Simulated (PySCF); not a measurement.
## Spinor energies of Po⁷⁷⁺ (polonium, charge +77)

Start: [He] 2s2 2p3; 2p1/2 filled at m_j = -1/2, +1/2; 2p3/2 filled at m_j = +3/2. Calculated with PySCF 2.14 in an even-tempered Gaussian basis (16 s from 69 bohr⁻², ratio 2.4; 13 p from 90 bohr⁻², ratio 2.4; 5 d from 290 bohr⁻², ratio 2.6; 4 f from 440 bohr⁻², ratio 2.6): generalised Hartree-Fock with the X2C-1e Hamiltonian and a Gaussian nucleus; one run each with spin-orbit coupling (SO) switched off, then screened by Boettger's factors.

| spinor shell | electrons | ε, spin-free (eV) | ε, screened SO (eV) | weight of nominal j (screened SO) | rms radius, screened SO (bohr) |
| --- | --- | --- | --- | --- | --- |
| 1s1/2 | 2 | -102549.4 | -102450.5 | 1.000 | 0.0174 |
| 2s1/2 | 2 | -24917.7 | -24887.8 | 1.000 | 0.0687 |
| 2p1/2 | 2 | -22665.6 | -24483.7 | 1.000 | 0.0576 |
| 2p3/2 | 1 | -22665.6 | -21883.7 | 1.000 | 0.0654 |

```tsv
quantity	spin-free	screened SO
E (hartree)	-12280.68345	-12390.99719
M_J	3/2	3/2
⟨J²⟩	3.750	3.750
⟨L²⟩	0.000	2.640
⟨S²⟩	3.750	1.453
```

Each row is a mean over spinors that exchange with the open shell spreads.

Breit and QED terms are absent; they matter most for the inner s and p1/2 levels.

Densities and radii are taken from the X2C orbitals without a picture-change correction, which distorts them close to the nucleus.

Without spin-orbit coupling the j labels of p, d and f shells carry no meaning; the spin-free column gives the mean over the occupied spinors of each nl shell.

Time and hardware: of two timed runs behind this, the shorter needed 4.2 s of wall time and the longer 10 s, on one thread of Arm Neoverse N1. The hosts were shared with other jobs, which can slow a run. Work shared with other runs, such as the integrals, isn't counted.
